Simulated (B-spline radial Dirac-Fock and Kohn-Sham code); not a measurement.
# Photoemission from Cf at 12800 eV, detector at θ = 54.7°, φ = 180°

System: the free californium atom, configuration [Rn] 5f10 7s2. Method: Dirac-Hartree-Slater photoionisation with a Latter tail; cross sections with all multipoles, angular parameters from the dipole term and its interference with E2. Computed with a radial finite-basis atomic code. Thresholds are tabulated edges, those marked * orbital energies of the model. For linearly polarised light dσ/dΩ = σ/(4π) [1 + β P₂(cos θ) + (δ + γ cos²θ) sin θ cos φ], with θ from the polarisation vector and φ the angle between the beam and the projection of the electron momentum on the plane normal to the polarisation. The dipole factor is 1 + βP₂ and the non-dipole term is the rest of the bracket. Open shells are filled statistically over j.

The run's input, task.json:

```json
{"items": [{
  "Z": 98,
  "q": 0,
  "cfg": [[1, 0, 2], [2, 0, 2], [2, 1, 6], [3, 0, 2], [3, 1, 6], [3, 2, 10], [4, 0, 2], [4, 1, 6], [4, 2, 10], [4, 3, 14], [5, 0, 2], [5, 1, 6], [5, 2, 10], [5, 3, 10], [6, 0, 2], [6, 1, 6], [7, 0, 2]],
  "A": 251,
  "rrms": 5.8435,
  "do": "xps",
  "hv": [53.7, 58.1, 60, 72.3, 80, 100, 112.0, 118.0, 155.0, 200, 235.0, 277.0, 323.0, 400, 443.0, 819.0, 1000, 1130.0, 1720.0, 1770.0, 1860.0, 2110.0, 5414.7, 7330.0, 8047.8, 8640.0, 11800.0, 12800.0, 13000.0],
  "edges": {"K": 134939.0, "L1": 26010.0, "L2": 25108.0, "L3": 19907.0, "M1": 6761.0, "M2": 6345.0, "M3": 5116.0, "M4": 4484.0, "M5": 4247.0, "N1": 1813.0, "N2": 1620.0, "N3": 1292.0, "N4": 991.0, "N5": 930.0, "N6": 538.0, "N7": 520.0, "O1": 416.0, "O2": 341.0, "O3": 245.0, "O4": 137.0, "O5": 122.0}
}]}
```

Command: `python xray2_run.py task.json out`

```csv
subshell,threshold (eV),σ (kb),β,γ,δ,dipole factor,non-dipole term,dσ/dΩ (kb/sr)
3s,6761.0,3.69,1.75,0.36,-0.010,1.002,-0.091,0.268
3p1/2,6345.0,5.50,1.57,0.05,-0.005,1.001,-0.009,0.434
3p3/2,5116.0,10.0,1.68,0.11,0.041,1.001,-0.062,0.750
3d3/2,4484.0,6.97,1.35,1.10,0.171,1.001,-0.440,0.312
3d5/2,4247.0,8.60,1.22,1.25,0.177,1.001,-0.484,0.354
4s,1813.0,1.16,1.78,-0.06,-0.011,1.002,+0.027,0.0949
4p1/2,1620.0,1.53,1.66,0.24,-0.009,1.001,-0.057,0.115
4p3/2,1292.0,2.62,1.77,0.37,0.037,1.002,-0.132,0.182
4d3/2,991.0,1.61,1.40,1.38,0.140,1.001,-0.490,0.0656
4d5/2,930.0,1.98,1.20,1.43,0.162,1.001,-0.523,0.0754
4f5/2,538.0,0.274,0.81,1.83,0.430,1.001,-0.850,0.00328
4f7/2,520.0,0.323,0.77,1.81,0.451,1.001,-0.862,0.00355
5s,416.0,0.328,1.78,-0.12,-0.011,1.002,+0.042,0.0272
5p1/2,341.0,0.400,1.67,0.30,-0.010,1.001,-0.074,0.0295
5p3/2,245.0,0.660,1.78,0.44,0.036,1.002,-0.150,0.0447
5d3/2,137.0,0.341,1.40,1.43,0.134,1.001,-0.499,0.0136
5d5/2,122.0,0.414,1.19,1.47,0.159,1.001,-0.531,0.0155
5f5/2,10.08*,0.0243,0.80,1.83,0.425,1.001,-0.845,0.000302
5f7/2,8.26*,0.0277,0.76,1.81,0.446,1.001,-0.857,0.000316
6s,60.34*,0.0667,1.78,-0.13,-0.011,1.002,+0.045,0.00555
6p1/2,38.23*,0.0680,1.67,0.32,-0.010,1.001,-0.078,0.00500
6p3/2,24.49*,0.0968,1.79,0.46,0.035,1.002,-0.154,0.00653
7s,5.49*,0.00517,1.78,-0.13,-0.011,1.002,+0.045,0.000431
```
